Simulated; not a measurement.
Reactions of CH4BClO (`OCBCl`).

Gas-phase electronic energies from the program, PBE0-D4/def2-TZVP geometries. CCSD(T)/CBS is the MP2 limit (def2-TZVPP, def2-QZVPP) plus CCSD(T) − MP2 in def2-TZVPP, frozen cores. This one scheme is used for every species. Functionals use def2-TZVPP. For Ga, Se outer-core shells are correlated without core-valence functions, which leaves a few kJ/mol of doubt a bond. Scalar relativity is left out up to krypton. Each species was taken in one conformer, which may not be the lowest. Close contacts that the SMILES don't draw, and that count in the energies: O···Ga 2.46 Å in `[CH3][GaH][BH]CO`.

```json
{"reaction": "`OCBCl` + H–F → `FCBCl` + H₂O", "PBE-D4 (kJ/mol)": "5", "MP2/CBS(def2) (kJ/mol)": "10", "r2SCAN-D4 (kJ/mol)": "2"}
{"reaction": "`OCBCl` + NH₃ → `NCBCl` + H₂O", "PBE-D4 (kJ/mol)": "-10", "MP2/CBS(def2) (kJ/mol)": "-20", "r2SCAN-D4 (kJ/mol)": "-9"}
{"reaction": "`OCBCl` + `[CH3][GaH2]` → `[CH3][GaH][BH]CO` + HCl", "PBE-D4 (kJ/mol)": "101", "MP2/CBS(def2) (kJ/mol)": "101", "r2SCAN-D4 (kJ/mol)": "103"}
{"reaction": "`OCBCl` + `C[SeH]` → `C[Se]BCl` + CH₃OH", "PBE-D4 (kJ/mol)": "-74", "MP2/CBS(def2) (kJ/mol)": "-83", "r2SCAN-D4 (kJ/mol)": "-74"}
{"reaction": "`OCBCl` + `O=CCO` → `O=CCOCO` + `BCl`", "PBE-D4 (kJ/mol)": "64", "MP2/CBS(def2) (kJ/mol)": "59", "r2SCAN-D4 (kJ/mol)": "60"}
{"reaction": "`OCBCl` + `N=CS` → `N=CSCO` + `BCl`", "PBE-D4 (kJ/mol)": "35", "MP2/CBS(def2) (kJ/mol)": "31", "r2SCAN-D4 (kJ/mol)": "35"}
{"reaction": "`OCBCl` + H₂ → `BCl` + CH₃OH", "PBE-D4 (kJ/mol)": "2", "MP2/CBS(def2) (kJ/mol)": "-5", "r2SCAN-D4 (kJ/mol)": "0"}
{"reaction": "`OCBCl` + `C[Si](C)(C)C` → `C[Si](C)(C)CBCl` + CH₃OH", "PBE-D4 (kJ/mol)": "-19", "MP2/CBS(def2) (kJ/mol)": "-27", "r2SCAN-D4 (kJ/mol)": "-19"}
```

**Question.** Give the CCSD(T)/CBS values in the same order. (Best estimate.)

**Answer.** The program gave: 6, -16, 96, -77, 55, 33, -9, -23 kJ/mol.

Largest T1 diagnostic: 0.014, for `O=CCO`.

Wall-clock times of runs on species here (2 to 19 atoms): PBE-D4/def2-TZVPP single point (20 runs), 0.1 to 7.5 s each on 2 to 4 threads, plus one NVIDIA H100 GPU for 3 of the runs; PBE0-D4/def2-TZVP vibrational analysis (15 runs), 0.15 s to 2.2 min each on 2 to 4 threads. They ran on various AMD EPYC and Arm Neoverse processors (where recorded). Some hosts and some GPUs were shared, so the times are rough. The program was a development build.
